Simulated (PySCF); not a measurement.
PySCF input for B(Cl)(SMe)2 (C₂H₆BClS₂), SMILES B(SC)(Cl)SC, M06-2X/def2-TZVP. Geometry: B3LYP-D3(BJ)/def2-SVP. The values are those of a single conformer.

```python
import numpy as np
from pyscf import gto, scf, dft, lo
from pyscf.data import radii
from pyscf.prop.polarizability import rks as pol

mol = gto.M(
    atom='''
    B     0.33036024   -0.01111603   -0.00000000
    Cl    1.76824232    1.03202842   -0.00000000
    S    -1.34092479    0.66377351    0.00000000
    C    -1.08812624    2.47604837   -0.00000000
    H    -0.53812879    2.78988675   -0.89641870
    H    -2.08798903    2.92932454    0.00000001
    H    -0.53812878    2.78988674    0.89641870
    S     0.62503061   -1.78520552    0.00000000
    C    -1.06385168   -2.49323526   -0.00000000
    H    -1.61655382   -2.18352416   -0.89755195
    H    -0.94839198   -3.58491922    0.00000001
    H    -1.61655381   -2.18352416    0.89755195
    ''',
    basis='def2-TZVP',
    charge=0,
    spin=0,
    symmetry=True,
    max_memory=1600,
    verbose=4,
)
mf = dft.RKS(mol, xc='m06-2x').density_fit(auxbasis='def2-universal-jkfit')
mf.grids.level = 4
mf.conv_tol = 1e-10
mf.max_cycle = 100
mf.kernel()
mf.analyze()

# [left out here: the lines that compute and print the populations, bond orders and multipoles]
```

Output:

```
PySCF version 2.14.0

[INPUT] verbose = 4
[INPUT] num. atoms = 12
[INPUT] num. electrons = 72
[INPUT] charge = 0
[INPUT] spin (= nelec alpha-beta = 2S) = 0
[INPUT] symmetry True subgroup None
[INPUT] Mole.unit = angstrom
[INPUT] Symbol           X                Y                Z      unit          X                Y                Z       unit  Magmom
[INPUT]  1 B      0.330360240000  -0.011116030000   0.000000000000 AA    0.624290376046  -0.021006252292   0.000000000000 Bohr   0.0
[INPUT]  2 Cl     1.768242320000   1.032028420000   0.000000000000 AA    3.341493706666   1.950251066568   0.000000000000 Bohr   0.0
[INPUT]  3 S     -1.340924790000   0.663773510000   0.000000000000 AA   -2.533980606740   1.254350142641   0.000000000000 Bohr   0.0
[INPUT]  4 C     -1.088126240000   2.476048370000   0.000000000000 AA   -2.056260582553   4.679053290476   0.000000000000 Bohr   0.0
[INPUT]  5 H     -0.538128790000   2.789886750000  -0.896418700000 AA   -1.016916032844   5.272121876053  -1.693985835939 Bohr   0.0
[INPUT]  6 H     -2.087989030000   2.929324540000   0.000000010000 AA   -3.945727417796   5.535621110568   0.000000018897 Bohr   0.0
[INPUT]  7 H     -0.538128780000   2.789886740000   0.896418700000 AA   -1.016916013946   5.272121857156   1.693985835939 Bohr   0.0
[INPUT]  8 S      0.625030610000  -1.785205520000   0.000000000000 AA    1.181136672370  -3.373549508862   0.000000000000 Bohr   0.0
[INPUT]  9 C     -1.063851680000  -2.493235260000   0.000000000000 AA   -2.010388312358  -4.711531805509   0.000000000000 Bohr   0.0
[INPUT] 10 H     -1.616553820000  -2.183524160000  -0.897551950000 AA   -3.054843985419  -4.126262648771  -1.696127368069 Bohr   0.0
[INPUT] 11 H     -0.948391980000  -3.584919220000   0.000000010000 AA   -1.792201100934  -6.774515504489   0.000000018897 Bohr   0.0
[INPUT] 12 H     -1.616553810000  -2.183524160000   0.897551950000 AA   -3.054843966522  -4.126262648771   1.696127368069 Bohr   0.0

nuclear repulsion = 410.720138434693
point group symmetry = Cs
symmetry origin: [ 7.87385755e-10 -5.24923968e-10  5.24923925e-10]
symmetry axis x: [ 1.00000000e+00  2.01309239e-09 -1.12475627e-10]
symmetry axis y: [ 2.01309239e-09 -1.00000000e+00  8.01879839e-11]
symmetry axis z: [1.12475626e-10 8.01880231e-11 1.00000000e+00]
num. orbitals of irrep A' = 160
num. orbitals of irrep A" = 80
number of shells = 96
number of NR pGTOs = 375
number of NR cGTOs = 240
basis = def2-TZVP
ecp = {}


[settings echo left out]
init E= -1361.93671892126
HOMO (A") = -0.288280392652077  LUMO (A") = -0.0456341013136701  gap/eV = 6.60274
cycle= 1 E= -1361.30507859349  delta_E= 0.632  |g|= 0.299  |ddm|= 2.57
HOMO (A") = -0.291435176593215  LUMO (A") = -0.0100183229362152  gap/eV = 7.65774
cycle= 2 E= -1361.31862404401  delta_E= -0.0135  |g|= 0.258  |ddm|= 0.491
HOMO (A") = -0.29561597126477  LUMO (A") = 0.0105818726100715  gap/eV = 8.33207
cycle= 3 E= -1361.33470829771  delta_E= -0.0161  |g|= 0.0602  |ddm|= 0.212
HOMO (A") = -0.302807397313472  LUMO (A") = -0.000372557816255892  gap/eV = 8.22967
cycle= 4 E= -1361.33565339497  delta_E= -0.000945  |g|= 0.0223  |ddm|= 0.0661
HOMO (A") = -0.300548970279443  LUMO (A") = 0.00291865603541908  gap/eV = 8.25777
cycle= 5 E= -1361.33578961998  delta_E= -0.000136  |g|= 0.00553  |ddm|= 0.0224
HOMO (A") = -0.300482267686609  LUMO (A") = 0.00283364720019996  gap/eV = 8.25365
cycle= 6 E= -1361.3357969047  delta_E= -7.28e-06  |g|= 0.00185  |ddm|= 0.00536
HOMO (A") = -0.300547524795279  LUMO (A") = 0.00280283924546865  gap/eV = 8.25458
cycle= 7 E= -1361.33579785005  delta_E= -9.45e-07  |g|= 0.000389  |ddm|= 0.00165
HOMO (A") = -0.300548630215182  LUMO (A") = 0.00282481848535632  gap/eV = 8.25521
cycle= 8 E= -1361.33579789835  delta_E= -4.83e-08  |g|= 9.52e-05  |ddm|= 0.00049
HOMO (A") = -0.300548143999492  LUMO (A") = 0.00282025597573465  gap/eV = 8.25507
cycle= 9 E= -1361.33579790103  delta_E= -2.68e-09  |g|= 3.22e-05  |ddm|= 0.000124
HOMO (A") = -0.300551870088146  LUMO (A") = 0.00281799598843513  gap/eV = 8.25511
cycle= 10 E= -1361.33579790135  delta_E= -3.22e-10  |g|= 1.07e-05  |ddm|= 4.35e-05
HOMO (A") = -0.300551216554366  LUMO (A") = 0.00281891465522222  gap/eV = 8.25512
cycle= 11 E= -1361.33579790139  delta_E= -3.37e-11  |g|= 3.4e-06  |ddm|= 1.22e-05
HOMO (A") = -0.300551285182415  LUMO (A") = 0.0028188282487509  gap/eV = 8.25512
Extra cycle  E= -1361.33579790139  delta_E= -2.96e-12  |g|= 3.3e-06  |ddm|= 5.81e-06
converged SCF energy = -1361.33579790139
**** SCF Summaries ****
Total Energy =                       -1361.335797901391061
Nuclear Repulsion Energy =             410.720138434692501
One-electron Energy =                -2693.695065935175535
Two-electron Energy =                  921.639129599092144
Two-electron Coulomb Energy =         1018.415500380554136
DFT Exchange-Correlation Energy =      -96.776370781461978
HOMO-LUMO gap [eV] =                     8.255121263506643
Wave-function symmetry = A'
occupancy for each irrep:     A'   A"
[...]
pop of  2 S 2py           1.99993
pop of  2 S 2pz           1.99997
pop of  2 S 3px           1.43250
pop of  2 S 3py           1.06157
pop of  2 S 3pz           1.75002
pop of  2 S 4px           0.00358
pop of  2 S 4py           0.00494
pop of  2 S 4pz           0.00243
pop of  2 S 5px           0.00040
pop of  2 S 5py           0.00098
pop of  2 S 5pz           0.00018
pop of  2 S 6px           0.00013
pop of  2 S 6py           0.00006
pop of  2 S 6pz           0.00008
pop of  2 S 3dxy          0.00501
pop of  2 S 3dyz          0.00140
pop of  2 S 3dz^2         0.00612
pop of  2 S 3dxz          0.00335
pop of  2 S 3dx2-y2       0.00770
pop of  2 S 4dxy          0.00057
pop of  2 S 4dyz          0.00022
pop of  2 S 4dz^2         0.00006
pop of  2 S 4dxz          0.00011
pop of  2 S 4dx2-y2       0.00108
pop of  2 S 4f-3          0.00045
pop of  2 S 4f-2          0.00010
pop of  2 S 4f-1          0.00026
pop of  2 S 4f+0          0.00038
pop of  2 S 4f+1          0.00038
pop of  2 S 4f+2          0.00002
pop of  2 S 4f+3          0.00011
pop of  3 C 1s            1.99995
pop of  3 C 2s            1.07156
pop of  3 C 3s            0.00238
pop of  3 C 4s            0.00170
pop of  3 C 5s            0.00005
pop of  3 C 2px           1.15424
pop of  3 C 2py           0.96955
pop of  3 C 2pz           1.16408
pop of  3 C 3px           0.00218
pop of  3 C 3py           0.00267
pop of  3 C 3pz           0.00165
pop of  3 C 4px           0.00061
pop of  3 C 4py           0.00052
pop of  3 C 4pz           0.00042
pop of  3 C 3dxy          0.00048
pop of  3 C 3dyz          0.00104
pop of  3 C 3dz^2         0.00192
pop of  3 C 3dxz          0.00120
pop of  3 C 3dx2-y2       0.00234
pop of  3 C 4dxy          0.00035
pop of  3 C 4dyz          0.00017
pop of  3 C 4dz^2         0.00010
pop of  3 C 4dxz          0.00018
pop of  3 C 4dx2-y2       0.00007
pop of  3 C 4f-3          0.00069
pop of  3 C 4f-2          0.00006
pop of  3 C 4f-1          0.00036
pop of  3 C 4f+0          0.00001
pop of  3 C 4f+1          0.00104
pop of  3 C 4f+2          0.00001
pop of  3 C 4f+3          0.00005
pop of  4 H 1s            0.85762
pop of  4 H 2s            0.00452
pop of  4 H 3s            0.00279
pop of  4 H 2px           0.00024
pop of  4 H 2py           0.00013
pop of  4 H 2pz           0.00050
pop of  5 H 1s            0.85541
pop of  5 H 2s            0.00450
pop of  5 H 3s            0.00261
pop of  5 H 2px           0.00057
pop of  5 H 2py           0.00020
pop of  5 H 2pz           0.00002
pop of  6 H 1s            0.85762
pop of  6 H 2s            0.00452
pop of  6 H 3s            0.00279
pop of  6 H 2px           0.00024
pop of  6 H 2py           0.00013
pop of  6 H 2pz           0.00050
pop of  7 S 1s            1.99999
pop of  7 S 2s            1.99972
pop of  7 S 3s            1.64784
pop of  7 S 4s            0.00442
pop of  7 S 5s            0.00022
pop of  7 S 2px           1.99994
pop of  7 S 2py           1.99994
pop of  7 S 2pz           1.99997
pop of  7 S 3px           1.26409
pop of  7 S 3py           1.20164
pop of  7 S 3pz           1.74693
pop of  7 S 4px           0.00450
pop of  7 S 4py           0.00674
pop of  7 S 4pz           0.00227
pop of  7 S 5px           0.00039
pop of  7 S 5py           0.00093
pop of  7 S 5pz           0.00017
pop of  7 S 6px           0.00013
pop of  7 S 6py           0.00011
pop of  7 S 6pz           0.00007
pop of  7 S 3dxy          0.00427
pop of  7 S 3dyz          0.00268
pop of  7 S 3dz^2         0.00643
pop of  7 S 3dxz          0.00234
pop of  7 S 3dx2-y2       0.00952
pop of  7 S 4dxy          0.00094
pop of  7 S 4dyz          0.00019
pop of  7 S 4dz^2         0.00005
pop of  7 S 4dxz          0.00015
pop of  7 S 4dx2-y2       0.00057
pop of  7 S 4f-3          0.00043
pop of  7 S 4f-2          0.00005
pop of  7 S 4f-1          0.00035
pop of  7 S 4f+0          0.00038
pop of  7 S 4f+1          0.00031
pop of  7 S 4f+2          0.00008
pop of  7 S 4f+3          0.00011
pop of  8 C 1s            1.99995
pop of  8 C 2s            1.07191
pop of  8 C 3s            0.00226
pop of  8 C 4s            0.00171
pop of  8 C 5s            0.00006
pop of  8 C 2px           1.00398
pop of  8 C 2py           1.13157
pop of  8 C 2pz           1.16111
pop of  8 C 3px           0.00209
pop of  8 C 3py           0.00226
pop of  8 C 3pz           0.00168
pop of  8 C 4px           0.00062
pop of  8 C 4py           0.00049
pop of  8 C 4pz           0.00042
pop of  8 C 3dxy          0.00139
pop of  8 C 3dyz          0.00112
pop of  8 C 3dz^2         0.00179
pop of  8 C 3dxz          0.00122
pop of  8 C 3dx2-y2       0.00131
pop of  8 C 4dxy          0.00010
pop of  8 C 4dyz          0.00009
pop of  8 C 4dz^2         0.00011
pop of  8 C 4dxz          0.00026
pop of  8 C 4dx2-y2       0.00034
pop of  8 C 4f-3          0.00068
pop of  8 C 4f-2          0.00001
pop of  8 C 4f-1          0.00039
pop of  8 C 4f+0          0.00001
pop of  8 C 4f+1          0.00099
pop of  8 C 4f+2          0.00006
pop of  8 C 4f+3          0.00004
pop of  9 H 1s            0.86028
pop of  9 H 2s            0.00435
pop of  9 H 3s            0.00273
pop of  9 H 2px           0.00023
pop of  9 H 2py           0.00011
pop of  9 H 2pz           0.00052
pop of  10 H 1s           0.85377
pop of  10 H 2s           0.00453
pop of  10 H 3s           0.00262
pop of  10 H 2px          0.00002
pop of  10 H 2py          0.00071
pop of  10 H 2pz          0.00002
pop of  11 H 1s           0.86028
pop of  11 H 2s           0.00435
pop of  11 H 3s           0.00273
pop of  11 H 2px          0.00023
pop of  11 H 2py          0.00011
pop of  11 H 2pz          0.00052
 [note: PySCF takes these on meta-Lowdin orbitals]
 ** Mulliken atomic charges  **
charge of    0B =     -0.09036
charge of    1Cl =     -0.10238
charge of    2S =      0.06627
charge of    3C =     -0.38162
charge of    4H =      0.13421
charge of    5H =      0.13670
charge of    6H =      0.13421
charge of    7S =      0.09112
charge of    8C =     -0.39002
charge of    9H =      0.13177
charge of   10H =      0.13833
charge of   11H =      0.13177
Dipole moment(X, Y, Z, Debye): -1.99314,  0.44222,  0.00000
Mulliken charges [ 0.1247 -0.1411 -0.0966 -0.4196  0.1722  0.1616  0.1722 -0.0518 -0.4347
  0.1731  0.167   0.1731] spin [0. 0. 0. 0. 0. 0. 0. 0. 0. 0. 0. 0.]
lowdin charges [-1.579   0.5341  0.653  -0.4835  0.1168  0.1162  0.1168  0.6645 -0.4873
  0.1158  0.1169  0.1158] spin [0. 0. 0. 0. 0. 0. 0. 0. 0. 0. 0. 0.]
meta_lowdin charges [-0.0904 -0.1024  0.0663 -0.3816  0.1342  0.1367  0.1342  0.0911 -0.39
  0.1318  0.1383  0.1318] spin [0. 0. 0. 0. 0. 0. 0. 0. 0. 0. 0. 0.]
IAO charges [-0.1066 -0.0945  0.0924 -0.4897  0.1627  0.1662  0.1627  0.1186 -0.4996
  0.1598  0.1681  0.1598] spin [0. 0. 0. 0. 0. 0. 0. 0. 0. 0. 0. 0.]
bond order B1-Cl2: Mayer 1.191, Wiberg (Lowdin) 2.079
bond order B1-S3: Mayer 1.322, Wiberg (Lowdin) 1.846
bond order Cl2-S3: Mayer 0.021, Wiberg (Lowdin) 0.102
bond order B1-C4: Mayer 0.003, Wiberg (Lowdin) 0.204
bond order S3-C4: Mayer 0.982, Wiberg (Lowdin) 1.349
bond order C4-H5: Mayer 0.955, Wiberg (Lowdin) 0.936
bond order C4-H6: Mayer 0.954, Wiberg (Lowdin) 0.935
bond order C4-H7: Mayer 0.955, Wiberg (Lowdin) 0.936
bond order B1-S8: Mayer 1.357, Wiberg (Lowdin) 1.877
bond order Cl2-S8: Mayer 0.023, Wiberg (Lowdin) 0.113
bond order S3-S8: Mayer 0.032, Wiberg (Lowdin) 0.130
bond order B1-C9: Mayer 0.005, Wiberg (Lowdin) 0.209
bond order S8-C9: Mayer 0.972, Wiberg (Lowdin) 1.349
bond order C9-H10: Mayer 0.951, Wiberg (Lowdin) 0.935
bond order C9-H11: Mayer 0.956, Wiberg (Lowdin) 0.934
bond order C9-H12: Mayer 0.951, Wiberg (Lowdin) 0.935
dipole / D [-1.9931  0.4422  0.    ] traceless quadrupole (Buckingham) / D A [[-5.3739  1.2681  0.    ]
 [ 1.2681  9.7154  0.    ]
 [ 0.      0.     -4.3415]]
ESP charges [ 0.1423 -0.1081 -0.0778 -0.5104  0.1857  0.2115  0.1857 -0.1389 -0.2967
  0.1169  0.173   0.1169]
Isotropic polarizability 90.8367045368
Polarizability anisotropy 46.4404026732
```

The run converged.
